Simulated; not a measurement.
Q: Charge is removed step by step from the 3p down level of Ag30+, starting from [Ne] 3s2 3p(up 3, down 2). Code: a radial shooting solver on a logarithmic mesh with Libxc functionals. Model: scalar-relativistic Kohn-Sham, r2SCAN, spin-polarised, spherical densities, finite nucleus; meta-GGA in the generalised Kohn-Sham scheme; Fermi nuclear charge, rms radius 4.5454 fm. At the starting occupation the eigenvalue is -1798.2 eV. Estimate the energy to remove one whole electron from this level, the eigenvalue at the end, and how far E(n) bends from a straight line.

A: Delta-SCF 1830.2 eV; final eigenvalue -1863.2 eV; the deviation from the straight line is -8.136 eV at 0.5 electron removed, the largest on the grid computed. Slater's transition state (half an electron removed) gives 1830.8 eV. Integrating minus the eigenvalue over the occupation (Janak's theorem) gives 1830.8 eV. In this scalar-relativistic scheme the density is built from large components alone, so the theorem holds only approximately. The mean slope of the eigenvalue, de/dn, is 65.0 eV per electron. Ionisation energy of Ag30+ in the NIST Atomic Spectra Database: 1811 eV (semi-empirical).

Cost: 11 timed runs behind this took 0.15 s of wall time each, on one thread of Arm Neoverse N1. The hosts were shared, so the times are rough.
